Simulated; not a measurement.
Values are calculated unless marked as measured or tabulated.
Correlation energies from several functionals, in hartree. Species: Si4+ [Ne]; Rh4+ [Kr] 4d5. Level of theory: non-relativistic Kohn-Sham, LDA (Slater exchange, Perdew-Wang correlation), spin-polarised, spherical densities, point nucleus (a radial shooting solver on a logarithmic mesh with Libxc functionals). Every spin shell is full or empty, so the densities are truly spherical. Functionals are evaluated on that one density, not self-consistently.

[
 {"functional": "PW92", "Si4+": "-0.87642", "Rh4+": "-3.9652"},
 {"functional": "VWN5", "Si4+": "-0.88095", "Rh4+": "-3.9835"},
 {"functional": "Chachiyo", "Si4+": "-0.86163", "Rh4+": "-3.9077"},
 {"functional": "PBEsol", "Si4+": "-0.45953", "Rh4+": "-2.4501"},
 {"functional": "LYP", "Si4+": "-0.42887", "Rh4+": "-2.0688"},
 {"functional": "P86", "Si4+": "-0.44357", "Rh4+": "-2.4444"},
 {"functional": "AM05", "Si4+": "-0.79129", "Rh4+": "-3.6885"},
 {"functional": "OP (B88)", "Si4+": "-0.43394", "Rh4+": "-2.0070"},
 {"functional": "r2SCAN", "Si4+": "-0.38206", "Rh4+": "-2.1578"},
 {"functional": "B95", "Si4+": "-0.46932", "Rh4+": "-2.6365"}
]

Run times: of two timed runs behind this, the shorter took 0.14 s of wall time and the longer 0.27 s, on one thread (processor not recorded).
